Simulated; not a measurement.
Spin polarisation of the 5f6 shell in Am3+. Start: [Rn] 5f(up 3, down 3); electrons of 5f are moved from spin down to spin up, other shells keep equal spins. Calculated with a radial shooting solver on a logarithmic mesh with Libxc functionals: scalar-relativistic Kohn-Sham, SCAN, spin-polarised, spherical densities, finite nucleus; meta-GGA in the generalised Kohn-Sham scheme; Fermi nuclear charge, rms radius of each element as measured or else 0.836 A^(1/3) + 0.57 fm.

moment (Bohr magnetons)  E - E(0) (eV)  e(5f up) (eV)  e(5f down) (eV)  6p down minus up (eV)  6s down minus up (eV)  5d down minus up (eV)
0                                0.000        -29.441          -29.441                  0.000                  0.000                  0.000
1                               -0.165        -29.748          -29.083                  0.152                  0.088                  0.541
2                               -0.667        -30.015          -28.672                  0.337                  0.219                  1.090
3                               -1.513        -30.256          -28.211                  0.573                  0.423                  1.657
4                               -2.716        -30.480          -27.708                  0.873                  0.720                  2.248
5                               -4.293        -30.692          -27.172                  1.240                  1.120                  2.869

At moment 5 the spin-polarisation energy is -4.293 eV and the 5f exchange splitting 3.520 eV, that is 0.704 eV per Bohr magneton; E = -I m^2/4 would give I = 0.687 eV.

Run times: 7 timed runs behind this took 0.3 to 0.38 s of wall time each (median 0.34 s), on one thread (processor not recorded).
